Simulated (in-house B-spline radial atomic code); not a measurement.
A radial electron density 4πr²n(r) was computed for an atom or ion in its tabulated ground configuration with an all-electron radial atomic-structure program (B-spline basis); method: Dirac-Hartree-Fock, average of configuration. Columns: r (bohr), 4πr²n(r) (electrons per bohr), bar.

```
0.000211    2.889 #
0.000243    3.588 #
0.000281    4.464 #
0.000324    5.508 ##
0.000374    6.782 ##
0.000432    8.332 ###
0.000499     10.2 ###
0.000577    12.47 ####
0.000666    15.15 #####
0.000769    18.35 ######
0.000888    22.14 #######
 0.00103    26.76 #########
 0.00118    31.69 ##########
 0.00137    37.96 #############
 0.00158    44.84 ###############
 0.00182    52.56 #################
 0.00211    61.55 ####################
 0.00243    70.96 #######################
 0.00281    81.32 ###########################
 0.00324    91.87 ##############################
 0.00374    102.5 ##################################
 0.00432    112.7 #####################################
 0.00499    121.7 ########################################
 0.00577    128.8 ##########################################
 0.00666      133 ############################################
 0.00769    133.6 ############################################
 0.00888    130.2 ###########################################
  0.0103    122.3 ########################################
  0.0118    111.5 #####################################
  0.0137    96.92 ################################
  0.0158    82.14 ###########################
  0.0182    68.75 #######################
  0.0211    58.26 ###################
  0.0243    52.96 #################
  0.0281    52.36 #################
  0.0324    55.08 ##################
  0.0374    58.38 ###################
  0.0432    59.15 ###################
  0.0499     55.2 ##################
  0.0577    46.19 ###############
  0.0666    34.14 ###########
  0.0769    21.83 #######
  0.0888    11.85 ####
   0.103    5.194 ##
   0.118    2.003 #
   0.137   0.5494 
   0.158   0.1212 
   0.182  0.02002
```

Problem. Which atom or ion is it?
A. Am90+
B. Am91+
C. Np90+
D. Cm90+

Solution. A. The area under the curve, ∫4πr²n dr = ∫r·4πr²n d(ln r) on this logarithmic grid, is 5 electrons, which only this option has. The configuration is [He] 2s2 2p1.

Timing: a run of the calculation behind this needed 0.36 s of wall time on one thread (processor not recorded).
